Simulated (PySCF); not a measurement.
# Levels of No⁹⁷⁺ from EOM-EA-GCCSD

Reference: closed-shell No⁹⁸⁺, [He] 2s2; one electron is added. Calculated with PySCF 2.14, two-component X2C-1e with screened spin-orbit coupling, an even-tempered Gaussian basis (16 s from 27 bohr⁻², ratio 2.6; 14 p from 35 bohr⁻², ratio 2.6; 7 d from 36 bohr⁻², ratio 2.8; 4 f from 670 bohr⁻², ratio 2.8); frozen nothing; the 26 highest virtual spinors dropped; of the others 56 kept and the rest restored at second order. No Breit or QED terms. Binding energies in eV.

```csv
level,Koopmans,second order,EOM-CCSD
2p1/2,41247.6,41245.8,41240.8
2p3/2,34337.4,34339.0,34339.0
```

For comparison, the ionisation energy of No⁹⁷⁺ is 41200 ± 400 eV (theoretical estimate listed by NIST; NIST Atomic Spectra Database, ionization energies).

Only part of the computed levels is shown.
